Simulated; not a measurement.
Results of a calculation; reference values are marked as such.
Question: These are the eigenvalues of the occupied orbitals of an atom or ion with whole-number occupations (eV). Level of theory: scalar-relativistic Kohn-Sham, PBE, spin-polarised, spherical densities, finite nucleus; Fermi nuclear charge, rms radius of each element as measured or else 0.836 A^(1/3) + 0.57 fm (a radial shooting solver on a logarithmic mesh with Libxc functionals).

1s down: -169892.9
1s up: -169892.9
2s up: -33845.58
2s down: -33845.47
2p up: -26239.56
2p down: -26239.46
3s up: -8968.625
3s down: -8968.593
3p up: -6923.917
3p down: -6923.884
3d up: -5557.098
3d down: -5557.027
4s up: -2509.170
4s down: -2509.084
4p up: -1846.026
4p down: -1845.950
4d up: -1325.213
4d down: -1325.122
4f up: -823.1812
4f down: -823.0950
5s up: -636.6266
5s down: -636.4139
5p up: -419.3131
5p down: -419.1352
5d up: -234.3957
5d down: -234.2256
6s up: -126.5773
6s down: -125.5164
6p up: -73.0462
6p down: -70.9359
5f up: -65.0952
5f down: -64.5916
6d up: -32.0013

Which element is it, and in what charge state? The configuration may be excited. Open shells, if any, are filled with parallel spins first.

Answer: Z = 107, bohrium, charge +3: Bh3+ in [Rn] 5f14 6d4. The list shows which subshells hold electrons but not how many an open one holds; the 1s level, -6243.4 hartree, gives Z - s = 111.7 by -(Z - s)^2/2, which with screening and relativity narrows Z to a few neighbours, and the depths of the outer levels then fix element, charge and occupations together.

The run behind this took 0.36 s (wall time) on one thread (processor not recorded).
